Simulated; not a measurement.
Reactions of GaH7OSi2, SMILES `[SiH3]O[SiH2][GaH2]`.

Gas-phase electronic energies from the program, PBE0-D4/def2-TZVP geometries. CCSD(T)/CBS adds triple-zeta CCSD(T) − MP2 to the extrapolated MP2 energy (def2 sets, frozen cores). This one scheme is used for every species, atoms too. For atomizations the MP2-based limit and the directly extrapolated one differ by several kJ/mol either way, and by 10 to 25 for some Ge, Se and Sn compounds, so smaller differences from it don't rank the levels. DFT in def2-TZVPP. Open shells (•) are unrestricted, without spin–orbit coupling. Spin–orbit coupling would lower the free atoms: a little for O, Si; clearly for Ga. def2 core potentials past Kr. Bonds to Ga, Ge, Sb are less sure, by a few kJ/mol each and by 10 to 20 or more in all where they break to atoms, as the def2 sets lack core-valence functions. Scalar relativity is left out up to krypton. One conformer a species, not always the lowest. Close contacts that the SMILES don't draw, and that count in the energies: Ga···O 2.10 Å in `[OH][GeH2][S][GaH2]`.

```tsv
reaction	CCSD(T)/CBS(def2) (kJ/mol)
`[SiH3]O[SiH2][GaH2]` + H₂ → `[SiH3][GaH2]` + silanol	79
`[SiH3]O[SiH2][GaH2]` → Ga• + 7 H• + O• + 2 Si•	3299
`[SiH3]O[SiH2][GaH2]` + `[OH][SbH2]` → `[GaH2][O][SbH2]` + disiloxane	?
`[SiH3]O[SiH2][GaH2]` + H₂ → disiloxane + `[GaH3]`	-5
`[SiH3]O[SiH2][GaH2]` + `C=N` → `C=N[SiH2]O[SiH3]` + `[GaH3]`	?
`[SiH3]O[SiH2][GaH2]` + H₂S → `[SiH3]O[SiH2]S` + `[GaH3]`	-57
`[SiH3]O[SiH2][GaH2]` + PH₃ → `P[SiH2][GaH2]` + silanol	?
`[SiH3]O[SiH2][GaH2]` + `[OH][GeH2][SH]` → `[OH][GeH2][S][GaH2]` + disiloxane	-131
`[SiH3]O[SiH2][GaH2]` + `[NH2][Ga]([F])[F]` → `[F][Ga]([F])[NH][GaH2]` + disiloxane	-59
`[SiH3]O[SiH2][GaH2]` → `[SiH3][O][GaH2]` + `[SiH2]`	262
```

Q: Fill in the missing values. (An estimate is asked.)

A: Computed: `[SiH3]O[SiH2][GaH2]` + `[OH][SbH2]` → `[GaH2][O][SbH2]` + disiloxane: -72.4 kJ/mol; `[SiH3]O[SiH2][GaH2]` + `C=N` → `C=N[SiH2]O[SiH3]` + `[GaH3]`: -39.6 kJ/mol; `[SiH3]O[SiH2][GaH2]` + PH₃ → `P[SiH2][GaH2]` + silanol: +74.7 kJ/mol.

Largest T1 diagnostic: 0.016, for `[GaH2][O][SbH2]`.

Wall times of runs on species here (2 to 12 atoms): PBE0-D4/def2-TZVPP single point (20 runs), 0.05 to 4.7 s each; PBE0-D4/def2-TZVP relaxation (20 runs), 0.15 s to 3.2 min each; CCSD(T)/def2-TZVPP single point (20 runs), 0.1 s to 4.1 min each; PBE0-D4/def2-TZVP vibrational analysis (20 runs), 0.15 s to 2.8 min each. They ran on 2 to 4 threads of various Arm Neoverse and Intel Xeon processors (where recorded). Some hosts were shared, so the times are rough. The program was a development build.
